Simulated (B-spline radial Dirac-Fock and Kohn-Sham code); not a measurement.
# Neutral berkelium: differential elastic cross section for positrons at 18.2 keV

Method: relativistic (Dirac) partial waves in the static field of the Dirac-Fock atom, without polarisation or absorption potentials. Computed with a radial atomic solver.

Input file task.json (cfg lists n, l and occupation; rrms is the nuclear radius in fm):

```json
{"items": [{
  "Z": 97,
  "q": 0,
  "cfg": [[1, 0, 2], [2, 0, 2], [2, 1, 6], [3, 0, 2], [3, 1, 6], [3, 2, 10], [4, 0, 2], [4, 1, 6], [4, 2, 10], [4, 3, 14], [5, 0, 2], [5, 1, 6], [5, 2, 10], [5, 3, 9], [6, 0, 2], [6, 1, 6], [7, 0, 2]],
  "A": 247,
  "rrms": 5.8153,
  "do": "elastic",
  "energies": [[18200.0, 1]],
  "theta": [0, 10, 20, 30, 40, 50, 60, 70, 80, 90, 100, 110, 120, 130, 140, 150, 160, 170, 180]
}]}
```

Launch: `python xray2_run.py task.json out`

```
θ (°)  dσ/dΩ (a₀²/sr)
    0             714
   10            2.16
   20           0.254
   30          0.0710
   40          0.0288
   50          0.0141
   60         0.00785
   70         0.00481
   80         0.00319
   90         0.00226
  100         0.00169
  110         0.00132
  120         0.00108
  130        0.000912
  140        0.000798
  150        0.000721
  160        0.000671
  170        0.000643
  180        0.000634
```

The total elastic cross section is 2.85 a₀², the first transport cross section 0.0497 a₀² and the second, weighted with (3/2) sin²θ, 0.109 a₀². The mean deflection is ⟨1 − cos θ⟩ = 0.0174, and 0.26 % of the collisions scatter beyond 90°.

Phase shifts modulo π (rad) for κ = −1 to −5: 1.310, -0.755, -0.022, 0.502, 0.894.
